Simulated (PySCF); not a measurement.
Geometries of 4 isomers of C6H4F2, from PBE0-D3(BJ)/def2-SVP geometry optimisation, gas phase (PySCF). One conformer each, no zero-point energy, no frequencies.

**Question.** Which is lowest in electronic energy at this level?
A.
```xyz
12
angstrom
C      3.428   -0.229    0.302
C      2.289    0.119    0.066
C      0.977    0.563   -0.216
C     -0.135   -0.151    0.048
F     -0.068   -1.355    0.599
C     -1.493    0.299   -0.225
C     -2.603   -0.393    0.039
F     -1.546    1.511   -0.778
H      4.432   -0.547    0.513
H      0.836    1.545   -0.673
H     -2.526   -1.379    0.494
H     -3.582    0.024   -0.196
```
B.
```xyz
12
angstrom
F     -1.686   -2.000   -0.228
C     -0.873   -0.953   -0.114
C      0.497   -1.164   -0.005
C      1.333   -0.055    0.115
C      0.815    1.238    0.125
C     -0.561    1.403    0.011
F     -1.069    2.631    0.015
C     -1.427    0.322   -0.109
H      0.885   -2.183   -0.014
H      2.411   -0.203    0.203
H      1.454    2.118    0.217
H     -2.503    0.470   -0.196
```
C.
```xyz
12
angstrom
C      2.513    1.427   -1.135
C      1.451    1.164   -0.608
C      0.245    0.822    0.003
C     -0.971    1.092    0.396
C     -0.470   -0.260    0.772
C     -0.959   -1.491    0.065
F     -0.004   -2.447    0.073
F     -2.038   -1.999    0.707
H      3.452    1.666   -1.600
H     -1.792    1.798    0.474
H     -0.172   -0.474    1.812
H     -1.241   -1.283   -0.984
```
D.
```xyz
12
angstrom
F      1.151    2.123    0.285
C      0.535    0.957    0.132
C     -0.846    0.892    0.024
C     -1.467   -0.347   -0.139
C     -0.703   -1.511   -0.192
C      0.686   -1.443   -0.082
C      1.300   -0.210    0.079
F      2.620   -0.119    0.182
H     -1.417    1.822    0.068
H     -2.554   -0.397   -0.224
H     -1.187   -2.482   -0.319
H      1.312   -2.336   -0.120
```

**Answer.** B. That is metadifluorobenzene, `Fc1cccc(F)c1`, 4.0 kcal/mol below the next.

| SMILES | atoms numbered as above | E (Eh) | relative (kcal/mol) | relative (kJ/mol) | dipole (D) |
| --- | --- | --- | --- | --- | --- |
| Fc1cccc(F)c1 | [F:1][c:2]1[cH:3][cH:4][cH:5][c:6]([F:7])[cH:8]1 | -429.95334 | 0.0 | 0.0 | 1.34 |
| Fc1ccccc1F | [F:1][c:2]1[cH:3][cH:4][cH:5][cH:6][c:7]1[F:8] | -429.94691 | 4.0 | 16.9 | 2.28 |
| C#C/C=C(\F)C(=C)F | [CH:1]#[C:2]/[CH:3]=[C:4](\[F:5])[C:6](=[CH2:7])[F:8] | -429.83130 | 76.6 | 320.4 | 0.45 |
| C#CC1=C[C@H]1C(F)F | [CH:1]#[C:2][C:3]1=[CH:4][C@H:5]1[CH:6]([F:7])[F:8] | -429.79245 | 101.0 | 422.4 | 2.59 |

As drawn, the lowest has an aromatic ring, which the highest lacks; the highest has a three-membered ring, a C≡C bond and two fluorines on one carbon, which the lowest lacks.

Run times: 4 timed runs behind this (PBE0-D3(BJ)/def2-SVP geometry optimisation; inputs of 12 atoms) needed 24 s to 3.3 min of wall time each, on one thread of AMD EPYC 7B13 or Arm Neoverse N1 (where recorded). Some hosts were shared with other jobs, which can slow a run.
